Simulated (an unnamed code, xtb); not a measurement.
One start relaxed at several levels (xtb for GFN2-xTB, else the unnamed code in def2-TZVP; the unnamed code runs restricted): C2H9NSi2 (intended: SMILES C[SiH2]/C=N/[SiH3]), H12 moved onto Si2.

```xyz
14

C     -0.7799     1.6402    -0.8436
Si     0.4845     0.3116    -1.1909
C      0.7647    -0.6837     0.3327
N     -0.2146    -1.3208     0.8643
Si    -0.0042    -2.2960     2.3369
H     -1.7351     1.1694    -0.5329
H     -0.4102     2.2987    -0.0309
H     -0.9450     2.2415    -1.7611
H      1.7487     0.9369    -1.6062
H     -0.0071    -0.5641    -2.2648
H      1.7615    -0.7174     0.7641
H      0.1611     1.3221    -2.2084
H      0.4659    -1.4346     3.4321
H     -1.2902    -2.9039     2.7086
```
Charge 0, spin multiplicity 1.

Bonds are judged by distance (1.2 times the sum of covalent radii, 1.32 for bridging hydrogen, 1.5 where pieces are held stiffly; atoms across a flat four-ring of two O, N, S or halogen bridges, and doubly bridged s-block atoms, are not joined).

| level | first stationary point | lowering from it (kcal/mol) | final structure | point group | C–N bonds (Å) | C–Si bonds (Å) | N–Si bonds (Å) | lowest mode (cm⁻¹) | rough cost (core-s, shared machine) |
|---|---|---|---|---|---|---|---|---|---|
| GFN2-xTB | minimum | 0.0 | C[SiH2]CN=[SiH2] | C1 | 1.432 | 1.900 to 1.916 | 1.604 | 49 | - |
| PBE | very flat minimum (lowest mode 18 cm⁻¹; its symmetry is not resolved) | 0.0 | complex of CH6Si + CH3NSi (closest contact H···H 2.9 Å) | Cs | 1.166 | 1.878 | 1.853 | 18 | 1000 |
| PBE0 | very flat minimum (lowest mode 18 cm⁻¹; its symmetry is not resolved) | 0.0 | complex of CH6Si + CH3NSi (closest contact H···H 2.9 Å) | Cs | 1.148 | 1.865 | 1.875 | 18 | 2000 |

GFN2-xTB: The intended structure (SMILES C[SiH2]/C=N/[SiH3]) lies 4.03 kcal/mol higher at this level.
PBE: Another start of this set ends 53.7 kcal/mol lower at this level (N[SiH2]/C=C/[SiH3]; C1).
PBE, PBE0: Distances between the pieces and their soft modes are only loosely converged.
PBE0: Another start of this set ends 61.4 kcal/mol lower at this level (N[SiH2]/C=C/[SiH3]; C1).
